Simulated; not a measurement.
The gradient vanishes at this geometry of SbH2Cl.

```xyz
4

Sb    -0.5722     0.0000    -0.2343
Cl    -0.2921     0.0000     2.4086
H     -0.2809     0.0000    -2.0406
H      1.1451     0.0000    -0.1338
```
Charge 0, spin multiplicity 1.

### Question
Minimum or saddle, according to PBE/def2-TZVP with def2 ECPs, restricted?

### Answer
First-order saddle, 1109i cm⁻¹. Vibrational wavenumbers (cm⁻¹): 1109i, 214, 395, 874, 1575, 1920. The lowest imaginary mode moves mainly H3. Stepping along it and relaxing lowers the energy by 54.5 kcal/mol: the bonds are kept, in a shape that is pyramidal, angles summing to 278° (that point against this one: Cl–Sb 2.38 against 2.66 Å; H–Sb 1.73 against 1.72/1.83 Å; sorted bond angles differing by up to 70°), and the point group is then Cs (minimum).
